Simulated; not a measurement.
Consider the ligand exchange at the Sn–N bond: `C[NH][Sn]([F])([F])[F]` + `N=C=O` → `O=C=[N][Sn]([F])([F])[F]` + CH₃NH₂.

Computed with an electronic-structure code on PBE0-D4/def2-TZVP structures; ΔE is electronic, products minus reactants. CCSD(T)/CBS is the MP2 limit (def2-TZVPP, def2-QZVPP) plus CCSD(T) − MP2 in def2-TZVPP, frozen cores. This one scheme is used for every species. Elements past krypton have def2 core potentials. For Sn outer-core shells are correlated without core-valence functions, which leaves a few kJ/mol of doubt a bond. One conformer a species, not always the lowest.

| species | CCSD(T)/CBS(def2) energy (Eh) |
| --- | --- |
| `C[NH][Sn]([F])([F])[F]` | -608.66493 |
| `N=C=O` | -168.51995 |
| `O=C=[N][Sn]([F])([F])[F]` | -681.44009 |
| CH₃NH₂ | -95.75281 |

(1) Work out ΔE.

Largest T1 diagnostic among the species: 0.018.

Answers

(1) ΔE = (-681.44009) + (-95.75281) − (-608.66493) − (-168.51995) = -0.00802 Eh = -21.1 kJ/mol.

From PBE to PBE0 (25 % exact exchange), in def2-TZVPP and without D4, ΔE moves by −6.8 kJ/mol. In def2-TZVPP, CCSD(T) changes the Hartree–Fock value by +17.7 kJ/mol (the triples alone add +2.1 kJ/mol) and MP2 changes it by +18.4 kJ/mol. Leaving LDA and LC-ωPBE aside and taking each functional with its dispersion term where it has one, the values, not all of them listed here, spread over 13.9 kJ/mol, from B97M-V to BLYP-D4. LDA lies +7.6 kJ/mol from PBE without D4.

Wall times of runs on species here (4 to 10 atoms): BLYP-D4/def2-TZVPP single point (4 runs), 0.9 to 2 s each; B97M-V/def2-TZVPP single point (4 runs), 3.6 to 10 s each; PBE0-D4/def2-TZVP relaxation (4 runs), 4.4 to 53 s each; CCSD(T)/def2-TZVPP single point (4 runs), 3.2 s to 8.6 min each. They ran on 2 to 4 threads of Arm Neoverse V2 (where recorded). Some hosts were shared with other jobs. The program was a development build.
